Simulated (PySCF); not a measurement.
Compounds:
1. `C=Cc1cnn(CC)n1`, C₆H₉N₃
2. `COc1nccpc1C=O`, C₆H₆NO₂P
3. SMILES CCc1ncnc(C)n1, C₆H₉N₃
4. SMILES C=C[SiH](C)C, C₄H₁₀Si
5. SMILES COC(=O)c1cnccp1, C₆H₆NO₂P
6. SMILES O=C1CO[C@H](F)C1=O, C₄H₃FO₃
7. `CCc1ncnnc1C`, C₆H₉N₃

Level of theory: shieldings: GIAO PBE0/pcSseg-1, geometry from GFN2-xTB, in PySCF 2.14 (isolated molecule, non-relativistic, fast rotation and ring inversion assumed for equivalent nuclei, a single conformation).

Referencing at the same level of theory: TMS for $^{1}$H, $^{13}$C. Shifts are as computed. Against solution values, carbons near 30 ppm lie about +3 ppm off and those near 130 ppm about +5 ppm. Of 1211 compounds with measured shifts, 218 miss one by over three times the rms of a fit or turn the order of signals round; such compounds aren't used in these exercises.

Problem. Which show a $^{1}$H signal below 0.7 ppm from a carbon-bound hydrogen?

Solution. 4 (0.15: hydrogen on a methyl carbon bonded to Si).

Problem. Which show a $^{13}$C signal between 60 and 100 ppm?

Solution. 6 (75.9: sp3 CH2 bonded to O, α to a carbonyl).

Problem. Which give exactly 4 $^{13}$C signals?

Solution. 6 (δ 208.3, 203.3, 104.8, 75.9).

Timing: 7 timed runs behind this (PBE0/pcSseg-1 NMR shielding; inputs of 11 to 18 atoms) needed 24 s to 2.1 min of wall time each (median 42 s), on one thread of various Arm Neoverse and Intel Xeon processors (where recorded). Some hosts were shared with other jobs, which can slow a run.
